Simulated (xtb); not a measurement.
Someone meant to run GFN2-xTB run with xtb on H$_{6}$O$_{7}$Si$_{2}$, charge -1, doublet, geometry from GFN2-xTB (a state made from the parent by changing its charge; the spin is typed, not shown lowest), atoms displaced at random by about 0.06 Å a coordinate.

The xtb input:
```
$ xtb mol.xyz --gfn 2 --chrg -1 --uhf 1 --opt --cycles 2 --json

# file mol.xyz
15

O      2.82917907     0.31665134     0.54795106
Si     1.21053795    -0.31035905     0.17595646
O      1.51965743    -1.47117661    -0.58402073
O      0.67169891    -0.74629983     1.77729499
O      0.34869691     0.78039737    -0.43787814
Si    -1.40367695     0.46477364    -0.66089080
O     -1.83647170     2.10502257    -0.40713779
O     -1.12646011    -1.29237467    -0.98917229
O     -1.85889211     0.06170207     0.91682735
H      3.32275371     0.11757408    -0.14114484
H      0.52216849    -1.73687072    -1.08222882
H     -0.17312197    -0.47481574     1.74439512
H     -1.07609841     2.54362414    -0.15345411
H     -1.30323848    -1.84489160    -0.31924941
H     -2.22506526     0.72890984     1.41132065
```

What the program printed (banner, timings and long lists left out):

```

 ---------------------------------------------------------------------------
     #   Z sym  total        # sym  WBO       # sym  WBO       # sym  WBO
 ---------------------------------------------------------------------------
     1   8 O    2.006 --     2 Si   0.943    10 H    0.930
     2  14 Si   4.264 --     5 O    1.195     3 O    1.112     4 O    1.041
                             1 O    0.943
     3   8 O    2.097 --     2 Si   1.112    11 H    0.798
     4   8 O    2.061 --     2 Si   1.041    12 H    0.865
     5   8 O    2.165 --     2 Si   1.195     6 Si   0.722
     6  14 Si   3.370 --     9 O    0.931     7 O    0.907     8 O    0.800
                             5 O    0.722
     7   8 O    1.943 --    13 H    0.909     6 Si   0.907
     8   8 O    1.923 --    14 H    0.917     6 Si   0.800
     9   8 O    2.015 --     6 Si   0.931    15 H    0.921
    10   1 H    0.930 --     1 O    0.930
    11   1 H    0.893 --     3 O    0.798
    12   1 H    0.906 --     4 O    0.865
    13   1 H    0.931 --     7 O    0.909
    14   1 H    0.937 --     8 O    0.917
    15   1 H    0.931 --     9 O    0.921
 ---------------------------------------------------------------------------

Topologies differ in total number of bonds
Writing topology from bond orders to xtbtopo.mol

molecular dipole:
                 x           y           z       tot (Debye)
 q only:       -0.224      -0.097      -0.162
   full:        0.101      -0.107       0.358       0.983
molecular quadrupole (traceless):
                xx          xy          yy          xz          yz          zz
 q only:       -6.268       5.186       1.682      -8.667       2.126       4.585
  q+dip:       -9.282       7.263       4.527     -14.459       3.451       4.755
   full:       -5.936       7.425       3.355     -14.889       3.933       2.581

optimized geometry written to: xtbopt.xyz

           -------------------------------------------------
          | TOTAL ENERGY              -35.470392412160 Eh   |
          | GRADIENT NORM               0.076472875201 Eh/α |
          | HOMO-LUMO GAP               3.226483626781 eV   |
           -------------------------------------------------

normal termination of xtb
```

Problem. Find the mistake and give the fix.

Solution. --cycles 2 stops the optimiser early. The run doesn't converge: `*** FAILED TO CONVERGE GEOMETRY OPTIMIZATION IN 2 ITERATIONS ***`. Mend: leave the default.
```diff
-$ xtb mol.xyz --gfn 2 --chrg -1 --uhf 1 --opt --cycles 2 --json
+$ xtb mol.xyz --gfn 2 --chrg -1 --uhf 1 --opt --json
```
The mended run converges to -35.47681 Eh.
